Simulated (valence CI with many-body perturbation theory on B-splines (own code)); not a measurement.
# Energy levels of Fl XLIV

Calculated by valence CI with perturbative core correlation (CI+MBPT): three valence electrons over a frozen Dirac-Fock core [Xe] 4f14, radial functions for each j: 9 s, 9 p, 10 d, 8 f, 5 g, 3 h, 1 i, with the one-electron correlation potential Σ1, the two-electron term Σ2, the three-electron term Σ3, Breit, model QED; selected CI, second order for the rest (own B-spline code, finite nucleus).

The last digits are not significant, and no measured levels were compared; by estimate large intervals hold to a few tenths of a per cent, small ones and those within an open d or f shell to about a per cent. The list stops below the first excitations out of the core. Only levels of the ground parity were solved; by the run's estimate the other parity begins above the list, which can be wrong where configurations are misplaced. The start configuration was taken from a lighter ion of the sequence.

Levels 1 to 17 of 17, with energies above the lowest level, (5d3/2^3) J=3/2. "Leading %" is the weight of the configuration and term that name the level; weights of strongly mixed levels are sums over their largest components and can fall short. In the jj column 3d3/2^4 stands for four electrons in 3d with j = 3/2. Lifetimes count E1, E2, E3, M1 and M2 decay at the calculated energies, and are blank where another channel may lead or the interval is too uncertain; long ones can be off by a factor of two.

| No. | Configuration | Term | J | E (cm⁻¹) | Leading % | Second component | Lifetime | g | Leading jj |
| --- | --- | --- | --- | --- | --- | --- | --- | --- | --- |
| 1 | 5d³ | ²D | 3/2 | 0 | 42 | 39 % 5d³ ⁴F |  | 0.759 | 5d3/2^3 (100 %) |
| 2 | 5d³ | ⁴F | 5/2 | 342760 | 79 | 19 % 5d³ ²D | 1.15 μs | 1.064 | 5d3/2^2 5d5/2 (100 %) |
| 3 | 5d³ | ⁴P | 3/2 | 356570 | 38 | 34 % 5d³ ⁴F | 1.49 μs | 1.158 | 5d3/2^2 5d5/2 (100 %) |
| 4 | 5d³ | ²H | 9/2 | 371730 | 50 | 40 % 5d³ ²G |  | 1.027 | 5d3/2^2 5d5/2 (100 %) |
| 5 | 5d³ | ⁴P | 1/2 | 371840 | 56 | 44 % 5d³ ²P | 3.92 μs | 1.779 | 5d3/2^2 5d5/2 (100 %) |
| 6 | 5d³ | ²G | 7/2 | 372580 | 50 | 26 % 5d³ ⁴F | 320 μs | 1.034 | 5d3/2^2 5d5/2 (99 %) |
| 7 | 5d³ | ²D | 5/2 | 436270 | 51 | 25 % 5d³ ²F | 16.1 μs | 1.206 | 5d3/2^2 5d5/2 (99 %) |
| 8 | 5d³ | ⁴F | 7/2 | 709310 | 72 | 25 % 5d³ ²G | 681 ns | 1.144 | 5d3/2 5d5/2^2 (100 %) |
| 9 | 5d³ | ⁴F | 9/2 | 724580 | 48 | 39 % 5d³ ²H | 1.15 μs | 1.133 | 5d3/2 5d5/2^2 (100 %) |
| 10 | 5d³ | ⁴P | 3/2 | 734470 | 40 | 36 % 5d³ ²D | 628 ns | 1.100 | 5d3/2 5d5/2^2 (100 %) |
| 11 | 5d³ | ²P | 1/2 | 742600 | 56 | 44 % 5d³ ⁴P | 920 ns | 1.549 | 5d3/2 5d5/2^2 (100 %) |
| 12 | 5d³ | ⁴P | 5/2 | 743150 | 49 | 29 % 5d³ ²D | 1.07 μs | 1.340 | 5d3/2 5d5/2^2 (99 %) |
| 13 | 5d³ | ²H | 11/2 | 750100 | 100 |  | 3.02 μs | 1.086 | 5d3/2 5d5/2^2 (100 %) |
| 14 | 5d³ | ²F | 7/2 | 770970 | 74 | 24 % 5d³ ²G | 2.37 μs | 1.078 | 5d3/2 5d5/2^2 (100 %) |
| 15 | 5d³ | ²F | 5/2 | 771710 | 44 | 43 % 5d³ ²D | 1.86 μs | 1.074 | 5d3/2 5d5/2^2 (99 %) |
| 16 | 5d³ | ²D | 3/2 | 825580 | 85 | 11 % 5d³ ²P | 1.40 μs | 0.851 | 5d3/2 5d5/2^2 (99 %) |
| 17 | 5d³ | ²G | 9/2 | 1091100 | 47 | 42 % 5d³ ⁴F | 605 ns | 1.180 | 5d5/2^3 (100 %) |

The ionisation energy to 5d² ³F2 of the next ion comes out as 1663.4 eV. All 17 levels together are meant to be complete up to 1113100 cm⁻¹.

The calculation behind this needed 64 s on one thread of Arm Neoverse V2. The host was shared with other jobs.
